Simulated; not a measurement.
The numbers below are computed, except where a source is named.
The hafnium ion Hf0.5+, configuration [Xe] 4f14 5d2 6s1.5 (fractional occupations, a model configuration). Level of theory: Dirac Kohn-Sham, PBE, spin-unpolarised, spherical densities, finite nucleus; open shells are shared between the two j in proportion to 2j + 1; Fermi nuclear charge, rms radius 5.347 fm (a radial shooting solver on a logarithmic mesh with Libxc functionals).

Spin-orbit splittings of the eigenvalues, e(l+1/2) - e(l-1/2), with zeta = 2 splitting/(2l+1) and mean radii in bohr:

| shell | occ. | splitting (eV) | zeta (eV) | <r> j=l-1/2 | <r> j=l+1/2 |
|---|---|---|---|---|---|
| 2p | 6 | 1192 | 794.5 | 0.06612 | 0.07385 |
| 3p | 6 | 255.4 | 170.3 | 0.1981 | 0.2124 |
| 3d | 10 | 55.71 | 22.28 | 0.1863 | 0.1908 |
| 4p | 6 | 58.44 | 38.96 | 0.4746 | 0.5075 |
| 4d | 10 | 10.70 | 4.281 | 0.5285 | 0.5400 |
| 4f | 14 | 1.744 | 0.4982 | 0.6707 | 0.6836 |
| 5p | 6 | 7.762 | 5.175 | 1.267 | 1.377 |
| 5d | 2 | 0.4795 | 0.1918 | 2.322 | 2.424 |

Timing: the calculation behind this needed 0.16 s of wall time on one thread (processor not recorded).
